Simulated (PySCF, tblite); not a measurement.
Isomers of C6H9S (doublet state), one GFN2-xTB conformer each. Single-point energies are computed at B3LYP/pcH-1 (PySCF, gas phase, no added dispersion term), electronic only. GFN2-xTB treats the open shell by occupation alone, and not every SCF solution was tested for stability.

**Question.** Rank them by B3LYP/pcH-1 energy, lowest first (kcal/mol).
A. `[CH2:1][CH2:2][S:3][CH2:4][C:5]#[C:6][CH3:7]` (doublet state) with H–C1–C2–S3 -82° and 84°, C1–C2–S3–C4 -79°, C2–S3–C4–C5 -62°
B. `[CH:1]#[C:2][C@H:3]([CH:4][SH:5])[CH2:6][CH3:7]` (doublet state) with C2–C3–C4–S5 159°, C3–C4–S5–H -28°, C2–C3–C6–C7 -63°
C. `[CH:1]#[C:2][C@H:3]([CH:4][CH3:5])[CH2:6][SH:7]` (doublet state) with C2–C3–C4–C5 142°, C2–C3–C6–S7 -173°, C3–C6–S7–H 63°
D. `[CH2:1][C:2](=[CH2:3])[CH2:4][C@H:5]1[CH2:6][S:7]1` (doublet state) with H–C1–C2–C3 -2° and 180°, C1–C2–C4–C5 96°, C2–C4–C5–C6 -36°
E. `[CH2:1]=[C:2]([CH3:3])[CH:4][C@H:5]1[CH2:6][S:7]1` (doublet state) with C1–C2–C4–C5 180°, C2–C4–C5–C6 173°
F. `[H]/[C:1]=[CH:2]\[C@@H:3]([CH3:4])[C:5]([CH3:6])=[S:7]` (doublet state) with C1–C2–C3–C4 125°, C2–C3–C5–C6 92°

**Answer.** E (0.0), D (9.7), F (29.5), B (31.3), A (32.1), C (36.1).

As drawn, the lowest has a three-membered ring, which the highest lacks; the highest has an S–H bond, which the lowest lacks. Neighbours under 5.0 kcal/mol apart ([H]/[C]=C\[C@@H](C)C(C)=S and C#C[C@H]([CH]S)CC; C#C[C@H]([CH]S)CC and [CH2]CSCC#CC; [CH2]CSCC#CC and C#C[C@H]([CH]C)CS) can change places with a better method, another conformer or zero-point energy. GFN2-xTB itself gives, in the same order: 0.0, 9.9, 33.2, 30.1, 36.5, 39.1. Both levels put the same isomer lowest; measured from each level's own lowest isomer, the values differ by up to 4.4 kcal/mol ([CH2]CSCC#CC: 36.5 against 32.1).

**Question.** What happens when harmonic zero-point energies from GFN2-xTB frequencies are added?

**Answer.** 
```csv
SMILES,ZPE (kcal/mol),electronic (kcal/mol),with ZPE (kcal/mol)
C=C(C)[CH][C@H]1CS1,80.5,0.0,0.0
[CH2]C(=C)C[C@H]1CS1,80.4,9.7,9.6
[H]/[C]=C\[C@@H](C)C(C)=S,79.4,29.5,28.5
C#C[C@H]([CH]S)CC,78.2,31.3,29.0
[CH2]CSCC#CC,78.2,32.1,29.8
C#C[C@H]([CH]C)CS,76.9,36.1,32.5
```

The zero-point energies span 3.6 kcal/mol. The order is unchanged.

Wall-clock times with 16 atoms in the input: PySCF (6 runs), 65 s to 2 min each. They ran on one thread of various AMD EPYC and Arm Neoverse processors. The times give a sense of scale. The hosts were shared, so the times are rough.
